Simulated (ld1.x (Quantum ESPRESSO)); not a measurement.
**Transferability test, TM potential for Th (Z = 90)**

```
Element                 : Th
Generator               : ld1.x (Quantum ESPRESSO) 7.5
Type                    : norm-conserving Troullier–Martins (Kleinman–Bylander form)
Functional              : LDA (PZ)
Relativity              : fully relativistic
Frozen core             : [Xe] 4f14 5d10
Valence charge          : 12
Reference configuration : 5f0 6s2 6p6 6d2 7s1 7p0 (charge +1)
Partial waves           : 6s (bound): rc 2.60 bohr; 6p (bound): rc 2.25 bohr; 6d (bound): rc 2.70 bohr; 5f (bound, empty): rc 1.60 bohr
Local potential         : all-electron potential smoothed inside 2.60 bohr (lloc = -1)
Core correction         : a·sin(br)/r model core, default radius (core density twice the valence density)
```

Open shells are filled in proportion to 2j + 1 (rel_dist='average').

Occupied shells without a wave of their own: 7s. They enter only through the test configuration that unscreens the potential, and ld1.x also counts them in the model core charge.

Energies are relative to the spin-unpolarised reference configuration 5f0 6s2 6p6 6d2 7s1 7p0; without spin polarisation the order of configurations can differ from experiment.

ld1.x takes every shell without a wave as core, so the model core holds the 7s electrons as well and exchange and correlation see them twice. This cancels in the reference configuration, but the file is broken for other ones, and its errors say nothing about a proper core correction.

| valence configuration | charge | ΔE all-electron (eV) | error AE − PS (meV) |
| --- | --- | --- | --- |
| 5f0 6s2 6p6 6d2 7s2 7p0 | 0 | -7.092 | -201 |
| 5f0 6s2 6p6 6d2 7s0 7p0 | +2 | 12.468 | +96 |
| 5f0 6s2 6p6 6d1 7s0 7p0 | +3 | 31.456 | -28 |
| 5f0 6s1 6p6 6d2 7s2 7p0 | +1 | 43.826 | -410 |
| 5f0 6s2 6p6 6d0 7s0 7p0 | +4 | 58.731 | -236 |
| 5f1 6s2 6p6 6d2 7s0 7p0 | +1 | 1.278 | +89 |
| 5f0 6s2 6p6 6d2 7s1 7p1 | 0 | -3.837 | -128 |

Levels in the configuration 5f0 6s2 6p6 6d2 7s0 7p0:

| level | all-electron (eV) | pseudo (eV) |
| --- | --- | --- |
| 6s j=1/2 | -58.865 | -58.958 |
| 6p j=1/2 | -42.295 | -42.340 |
| 6p j=3/2 | -34.267 | -34.300 |
| 6d j=3/2 | -15.486 | -15.566 |
| 6d j=5/2 | -14.810 | -14.899 |

A Bessel basis up to 400 Ry misses an occupied level by 0.08 Ry, so cutoffs and ghosts were not judged.

Cost: the run behind this took 3.2 s (wall time) on one thread (processor not recorded).
